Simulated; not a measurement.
The numbers below are computed, except where a source is named.
All-electron atom: the oxygen ion O2+ in [He] 2s2 2p2.

Level of theory: Dirac Kohn-Sham, BLYP, spin-unpolarised, spherical densities, finite nucleus; open shells are shared between the two j in proportion to 2j + 1; Fermi nuclear charge, rms radius 2.6991 fm (a radial shooting solver on a logarithmic mesh with Libxc functionals).

Energy parts (eV):
total: -1993.007
kinetic: 1991.970
electron-nucleus: -4512.995
Hartree: 728.417
exchange-correlation: -200.400

Orbitals (lengths in bohr, moments of r in powers of bohr):
| orbital | occ. | eigenvalue (eV) | <r> |
|---|---|---|---|
| 1s1/2 | 2 | -558.5294 | 0.1993 |
| 2s1/2 | 2 | -58.2268 | 1.030 |
| 2p1/2 | 0.666667 | -43.3180 | 1.001 |
| 2p3/2 | 1.33333 | -43.2647 | 1.002 |

The highest occupied level is 2p3/2 at -43.265 eV. For comparison, the ionisation energy in NIST's Atomic Spectra Database is 54.936 eV (semi-empirical). In exact Kohn-Sham theory the highest level is minus the ionisation energy, but local and semilocal functionals leave it too shallow, through self-interaction and a potential that decays too fast; potentials with the right tail come closer. The electron density at the nucleus is 326.1 e/bohr^3. The density falls to 0.001 e/bohr^3 at r = 2.59 bohr. Summed over all electrons, <r^2> = 5.143 bohr^2, which gives a Langevin (diamagnetic) susceptibility term of -4.07 x 10^-6 cm^3/mol.

Beside tabulated values, note that spin-unpolarised runs miss the spin-polarisation part of the exchange energy of open shells.

The run behind this took 0.04 s on one thread (processor not recorded).
